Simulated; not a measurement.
Consider the redistribution: `C=CS[SiH3]` + `BCB[SiH2]F` → `F[SiH2]BC[SiH3]` + `BSC=C`.

Gas-phase electronic energies from the program, PBE0-D4/def2-TZVP geometries. CCSD(T)/CBS adds triple-zeta CCSD(T) − MP2 to the extrapolated MP2 energy (def2 sets, frozen cores). DFT in def2-TZVPP. B3LYP here is the variant with VWN-RPA as its local correlation; programs differ in this. Each species was taken in one conformer, which may not be the lowest.

| level | ΔE (kJ/mol) | difference from CCSD(T)/CBS |
| --- | --- | --- |
| PBE-D4 | -55.2 | -4.8 |
| r2SCAN-D4 | -53.2 | -2.8 |
| PBE0-D4 | -52.0 | -1.6 |
| B3LYP-D4 | -51.4 | -1.0 |
| ωB97X-V | -48.2 | 2.2 |
| ωB97M-V | -50.1 | 0.3 |
| r2SCAN | -53.0 | -2.6 |
| PBE0 | -51.1 | -0.7 |
| B3LYP | -49.7 | 0.7 |
| HF/def2-TZVPP | -37.8 | 12.6 |
| MP2/def2-TZVPP | -52.7 | -2.3 |
| CCSD/def2-TZVPP | -50.3 | 0.1 |
| CCSD(T)/def2-TZVPP | -53.4 | -3.0 |
| MP2/def2-QZVPP | -50.8 | -0.4 |
| SCS-MP2/def2-QZVPP | -48.2 | 2.2 |
| MP2/CBS(def2) | -49.7 | 0.7 |
| CCSD(T)/CBS | -50.4 | 0 |

Largest T1 diagnostic among the species: 0.014.

From PBE to PBE0 (25 % exact exchange), in def2-TZVPP and without D4, ΔE moves by +3.1 kJ/mol. In def2-TZVPP, CCSD(T) changes the Hartree–Fock value by −15.7 kJ/mol (the triples alone add −3.1 kJ/mol) and MP2 changes it by −15.0 kJ/mol.

CCSD(T)/CBS has its own doubt, a few kJ/mol and more with outer-core shells, so smaller differences from it don't rank the levels.

Wall times of runs on species here (9 to 13 atoms): PBE-D4/def2-TZVPP single point (4 runs), 2.3 to 3.9 s each; r2SCAN-D4/def2-TZVPP single point (4 runs), 2.9 to 6.5 s each; MP2/def2-QZVPP single point (4 runs), 15 to 33 s each; PBE0-D4/def2-TZVP vibrational analysis (3 runs), 87 s to 3.6 min each. They ran on 2 to 4 threads of various AMD EPYC, Arm Neoverse and Intel Xeon processors (where recorded). Some hosts were shared with other jobs. The program was a development build.
